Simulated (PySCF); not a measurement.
CH7GaP2, singlet, at a GFN2-xTB geometry (such geometries of metal compounds can be far from the true shape); HF/def2-SVP, polarisability (PySCF).

PySCF was given this input:
```python
from pyscf import gto, scf
from pyscf.prop import polarizability

mol = gto.Mole()
mol.atom = '''
    Ga   -0.207771   -0.178677   -0.019770
    C    -1.758406   -1.535311   -0.146595
    H    -1.504402   -2.349752   -0.834516
    H    -2.675153   -1.065673   -0.516040
    H    -1.969196   -1.981732    0.830327
    P    -0.185683    1.722699   -1.448670
    H     0.359534    2.495676   -0.416748
    H    -1.489735    2.029318   -1.046652
    P     1.530598   -0.545721    1.562364
    H     2.483033   -0.151177    0.615439
    H     1.613531   -1.880496    1.155237
'''
mol.basis = 'def2-svp'
mol.charge = 0
mol.spin = 0
mol.verbose = 3
mol.build()

mf = scf.RHF(mol)
mf.kernel()
alpha = mf.Polarizability().polarizability()[2, 2]
print('alpha_zz =', alpha)
```

The log (banner, timings and long lists left out):

```
site-packages/pyscf/prop/efg/rhf.py:45: UserWarning: Module EFG is under testing
  warnings.warn('Module EFG is under testing')
site-packages/pyscf/prop/efg/dhf.py:30: UserWarning: Module EFG is under testing
  warnings.warn('Module EFG is under testing')
site-packages/pyscf/prop/zfs/uhf.py:40: UserWarning: Module ZFS is under testing
  warnings.warn('Module ZFS is under testing')
site-packages/pyscf/prop/gtensor/uhf.py:43: UserWarning: Module g-tensor is under testing
  warnings.warn('Module g-tensor is under testing')
site-packages/pyscf/prop/gtensor/uks.py:41: UserWarning: Module g-tensor is under testing
  warnings.warn('Module g-tensor is under testing')
site-packages/pyscf/prop/hfc/uks.py:35: UserWarning: Module HFC is under testing
  warnings.warn('Module HFC is under testing')
site-packages/pyscf/prop/magnetizability/rhf.py:39: UserWarning: Module magnetizability is under testing
  warnings.warn('Module magnetizability is under testing')
site-packages/pyscf/prop/magnetizability/uhf.py:37: UserWarning: Module magnetizability is under testing
  warnings.warn('Module magnetizability is under testing')
site-packages/pyscf/prop/magnetizability/rks.py:37: UserWarning: Module magnetizability is under testing
  warnings.warn('Module magnetizability is under testing')
site-packages/pyscf/prop/magnetizability/uks.py:39: UserWarning: Module magnetizability is under testing
  warnings.warn('Module magnetizability is under testing')
site-packages/pyscf/prop/polarizability/uhf.py:34: UserWarning: Module polarizability is under testing
  warnings.warn('Module polarizability is under testing')
site-packages/pyscf/prop/polarizability/rks.py:29: UserWarning: Module polarizability is under testing
  warnings.warn('Module polarizability is under testing')
site-packages/pyscf/prop/polarizability/uks.py:29: UserWarning: Module polarizability is under testing
  warnings.warn('Module polarizability is under testing')
converged SCF energy = -2646.19336775169
alpha_zz = 79.3853848940955
```
